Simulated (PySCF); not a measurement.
One of the candidates below gave these computed data.

All candidates are C5H5FO2.

| technique | computed result |
| --- | --- |
| Triplet | lowest triplet excitation (Tamm–Dancoff): 3.81 eV [TDA PBE0/def2-SVPD] |
| 13C NMR | chemical shifts (computed TMS as zero) by class: 165.6 (1 C), 157.2 (1 C), 119.5 (1 C), 79.5 (1 C), 58.6 (1 C) ppm [GIAO PBE0/pcSseg-1] |
| 1H NMR | chemical shifts (computed TMS as zero) by class: 6.82 (1 H), 5.50 (1 H), 3.91 (3 H) ppm [GIAO PBE0/pcSseg-1] |
| Rotational structure | rotational constants A, B, C: 5.357, 1.355, 1.089 GHz [GFN2-xTB] |
| Couplings | largest of the computed one-bond spin–spin couplings (means over like bonds): 19F–13C -351.1, 13C–1H +217.0, 13C–1H +185.3, 13C–1H +148.2 (×3), 13C–13C +106.9, 13C–13C +95.3, 13C–13C +66.6, 17O–13C +23.9 Hz [B3LYP/pcJ-1, spin–dipole term left out for some pairs] |
| Polarisability | 64.3 au [PBE0/def2-SVPD] |
| Dipole | 2.37 D [PBE0/def2-SVPD] |

Electronic properties: PySCF, gas phase, density fitting. Levels stand in brackets. The structure is a single GFN2-xTB conformer in the gas phase; no vibrational or solvent corrections. NMR values are class means; diastereotopic atoms form classes of their own.

Problem. Which candidate is it?
A. `O=COC1=CC[C@H]1F`
B. `O=C1OCC=C1CF`
C. `COC1=C(F)CC1=O`
D. `COc1coc(F)c1`

Solution. D. It is `COc1coc(F)c1`. Numbering: `[CH3:1][O:2][c:3]1[cH:4][o:5][c:6]([F:7])[cH:8]1`. Its formula, C5H5FO2, gives 3 degrees of unsaturation: 1 ring and 2 π bonds in the structure found (Kekulé form). 5 carbons fall into 5 classes; from least to most shielded: aromatic C–F carbon [C6] (165.6 ppm), aromatic carbon bearing oxygen [C3] (157.2 ppm), aromatic CH next to a ring oxygen [C4] (119.5 ppm), aromatic CH carbon [C8] (79.5 ppm), methoxy carbon [C1] (58.6 ppm). Hydrogen classes from least to most shielded: 1 H on an aromatic CH next to a ring oxygen, C4 (6.82 ppm), 1 H on an aromatic CH carbon, C8 (5.50 ppm), 3 H on a methoxy carbon, C1 (3.91 ppm). The couplings run between: -351.1 Hz, aryl fluorine [F7] and aromatic C–F carbon [C6]; +217.0 Hz, aromatic CH next to a ring oxygen [C4] and its hydrogen; +185.3 Hz, aromatic CH carbon [C8] and its hydrogen; +148.2 Hz, methoxy carbon [C1] and its hydrogen (with 2 like pairs); +106.9 Hz, aromatic C–F carbon [C6] and aromatic CH carbon [C8]; +95.3 Hz, aromatic carbon bearing oxygen [C3] and aromatic CH next to a ring oxygen [C4]; +66.6 Hz, aromatic carbon bearing oxygen [C3] and aromatic CH carbon [C8]; +23.9 Hz, aryl ether oxygen [O2] and aromatic carbon bearing oxygen [C3]. The optimised geometry has point group Cs and is an asymmetric top.

The others, at the same levels:
- `COC1=C(F)CC1=O` fails: its computed 13C shifts are 184.0 (1 C), 168.7 (1 C), 136.4 (1 C), 59.3 (1 C), 45.7 (1 C) ppm, 1H shifts are 4.10 (3 H), 3.05 (2 H) ppm and lowest triplet excitation (Tamm–Dancoff) is 3.38 eV (against 3.81 eV).
- `O=C1OCC=C1CF` fails: its computed 13C shifts are 174.3 (1 C), 150.7 (1 C), 142.2 (1 C), 84.3 (1 C), 73.9 (1 C) ppm, 1H shifts are 7.39 (1 H), 5.66 (2 H), 5.03 (2 H) ppm and lowest triplet excitation (Tamm–Dancoff) is 4.05 eV (against 3.81 eV).
- `O=COC1=CC[C@H]1F` fails: its computed 13C shifts are 162.7 (1 C), 152.7 (1 C), 129.1 (1 C), 93.0 (1 C), 35.7 (1 C) ppm, 1H shifts are 8.12 (1 H), 6.32 (1 H), 5.74 (1 H), 2.67 (1 H), 2.64 (1 H) ppm and rotational constant A is 4.631 GHz (against 5.357 GHz).

Each candidate is one conformer, not necessarily the lowest. The conformers computed, where there is a choice (atom-mapped SMILES and torsion angles):
- `[CH3:1][O:2][c:3]1[cH:4][o:5][c:6]([F:7])[cH:8]1`: C1–O2–C3–C4 180°
- `[CH3:1][O:2][C:3]1=[C:4]([F:5])[CH2:6][C:7]1=[O:8]`: C1–O2–C3–C4 180°
- `[O:1]=[C:2]1[O:3][CH2:4][CH:5]=[C:6]1[CH2:7][F:8]`: C5–C6–C7–F8 0°
- `[O:1]=[CH:2][O:3][C:4]1=[CH:5][CH2:6][C@H:7]1[F:8]`: O1–C2–O3–C4 1°, C2–O3–C4–C5 -1°

One-bond C–F couplings are unscaled; at this level they come out some 30 % too large in size.

Run times: 9 timed runs behind this (inputs of 13 atoms) took 18 to 86 s of wall time each (median 33 s), on one thread of various Arm Neoverse and Intel Xeon processors. Among them: PBE0/pcSseg-1 NMR shielding (4 runs), 18 to 33 s each; TDDFT PBE0/def2-SVPD (3 runs), 32 to 34 s each; B3LYP/pcJ-1 indirect spin-spin coupling, 86 s. This isn't a like-for-like benchmark. The hosts were shared with other jobs, which can slow a run.
